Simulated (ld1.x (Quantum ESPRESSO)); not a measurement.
**Pa (Z = 91) TM: all-electron and pseudo phase curves**

Pa, norm-conserving Troullier–Martins (Kleinman–Bylander form), made with ld1.x (Quantum ESPRESSO) 7.5 (revPBE, scalar-relativistic). Core [Xe] 4f14 5d10, reference 5f2 6s2 6p6 6d1 7s2 7p0. Waves: 6s (bound): rc 2.10 bohr; 6p (bound): rc 3.20 bohr; 6d (bound): rc 4.20 bohr; 5f (bound): rc 1.25 bohr. Local part: all-electron potential smoothed inside 3.70 bohr (lloc = -1). Core correction: none.

Occupied shells without a wave of their own: 7s. They enter only through the test configuration that unscreens the potential.

The phase is arctan(r·u′/u) with u = r·R(r), unwrapped; energies in Ry, scanned from -5 to 5 Ry. A pole is an energy at which the radial function vanishes at the test radius. The pseudo phase is shifted by a multiple of π to meet the all-electron one at the reference energy, and phase errors are pseudo minus all-electron; the curves can meet again beyond the range given. Levels narrower than the energy grid can be missing from the lists of poles.

Question: For each channel, where are the poles, and over which energies does the pseudopotential scatter like the atom?

Answer:

```
channel  radius (bohr)  reference energy (Ry)  poles, all-electron      poles, pseudo  unbroken range about the reference energy with phases within 0.05 rad  phase error 1 Ry above the reference energy (rad)
      s           4.57                  -3.35           0.18, 3.07         0.29, 2.60                                                             below -0.6                                             +0.000
      p           4.57                  -1.64    -1.63, 0.91, 4.12  -1.63, 1.00, 4.13                                                             below -0.2                                             +0.004
      d           4.57                  -0.17           0.01, 2.17         0.01, 2.27                                                              below 0.7                                             +0.106
      f           4.57                  -0.17    -0.15, 1.56, 4.19        -0.15, 1.80                                                              below 0.4                                             +0.238
```

The potential misses its own reference levels by up to 0.5 eV.

Phases in the d channel:

| E (Ry) | all-electron | pseudo |
| --- | --- | --- |
| -5.00 | 1.472 | 1.472 |
| -4.48 | 1.466 | 1.466 |
| -3.96 | 1.459 | 1.459 |
| -3.44 | 1.451 | 1.451 |
| -2.92 | 1.440 | 1.440 |
| -2.40 | 1.426 | 1.426 |
| -1.88 | 1.406 | 1.406 |
| -1.36 | 1.373 | 1.373 |
| -0.84 | 1.302 | 1.302 |
| -0.32 | 0.744 | 0.746 |
| 0.20 | -1.721 | -1.718 |
| 0.72 | -2.238 | -2.192 |
| 1.24 | -4.346 | -4.295 |
| 1.76 | -4.632 | -4.615 |
| 2.28 | -4.729 | -4.713 |
| 2.80 | -4.809 | -4.786 |
| 3.32 | -4.968 | -4.896 |
| 3.84 | -6.689 | -5.547 |
| 4.36 | -7.665 | -7.580 |
| 4.88 | -7.780 | -7.758 |

Cost: the calculation behind this needed 4.1 s (wall time) on one thread (processor not recorded).
